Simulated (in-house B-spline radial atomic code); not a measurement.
Removal energies of one electron outside the [Rn] 5f14 6d10 7s2 (7p1/2)2 core along the 115-electron series, with the parts due to correlation (partial-wave tail included) and to Breit and QED terms, both contained in the total; recoil is left out. Computed with an all-electron radial atomic-structure program (B-spline basis): frozen-core Dirac-Hartree-Fock with a screened correlation potential.

Closed in jj coupling only.

For ions that NIST doesn't list, the configuration is carried over from the isoelectronic series.

```csv
ion,Z,removal energy of 8s1/2 (eV),correlation part of 8s1/2 (eV),Breit and QED part of 8s1/2 (eV),removal energy of 7p3/2 (eV),correlation part of 7p3/2 (eV),Breit and QED part of 7p3/2 (eV)
Mc,115,3.2916,0.29192,-0.0050439,5.6944,1.0182,0.011585
Lv+,116,8.6005,0.4847,-0.014583,13.739,1.2288,0.0076016
Ts2+,117,15.127,0.63164,-0.026282,23.059,1.358,0.0011452
Og3+,118,22.673,0.75356,-0.039644,33.459,1.4597,-0.0067043
```

Cost: 4 timed runs behind this took 7.8 to 10 min of wall time each, on one thread (processor not recorded).
